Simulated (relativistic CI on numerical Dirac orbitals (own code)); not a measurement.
**Pa LXXVIII: sensitivity of the levels to the model**

Base calculation: Dirac-Coulomb-Breit CI, KLI orbitals optimised for each configuration, QED by a radiative potential, unscaled Slater integrals.

CI space (outside the closed core [Ne]): 3s2 3p2, 3s2 3p 3d, 3s 3p3, 3s2 3d2, 3p4, 3s 3p2 3d, 3p2 3d2, 3s 3p 3d2, 3p3 3d, 3s2 3d 4s, 3s2 3d 4p, 3s2 3p 4s, 3s 3p 3d 4s, 3p3 4s, 3s2 3p 4p, 3s 3p 3d 4p. Levels of other configurations are missing.

The lowest level and the first level of each name with at least 55 % of one term (blank where a level has no safe partner in the second run):

```tsv
Level	Base (eV)	Shift (eV)
3s2 3p2 3P_0	0.00	0.00
3s2 3p2 3P_1	974.58	+10.17
3s2 3p2 1D_2	986.13	+11.21
3s2 3p 3d 3F°_2	1260.25	+13.61
3s2 3p2 3P_2	1971.01	+20.40
3s2 3p2 1S_0	1997.56	+19.22
3s 3p3 3D°_3	2200.27	+13.78
3s 3p3 3P°_0	2211.85	+12.09
3s2 3p 3d 3P°_0	2297.71	+19.70
3s 3p2 3d 5D_0	2450.38	+12.09
3s2 3p 3d 3F°_4	2463.95	+28.37
3s2 3p 3d 3D°_3	2504.38	+27.81
3s2 3p 3d 1P°_1	2519.05	+26.25
3s 3p2 3d 3G_5	2691.53	+21.86
```

At this charge energies of transitions that change n are usually good to better than 1 %, and those within a shell (Δn = 0) to a few per cent.

(1) One thing was changed in a second run, which moved the levels as shown. Which?
A. Breit term removed
B. QED terms removed
C. one mean potential for all configurations
D. configuration mixing switched off

Results:

(1) A. Breit term removed. The Breit term mainly narrows fine-structure intervals, so removing it widens them.

LS names give the leading component of a level, which can be under half, so a name can repeat, a term be missing and a line seem to break the LS rules.

Time and hardware: of two timed runs behind this, the shorter took 0.72 s of wall time and the longer 1.2 s, on one thread (processor not recorded).
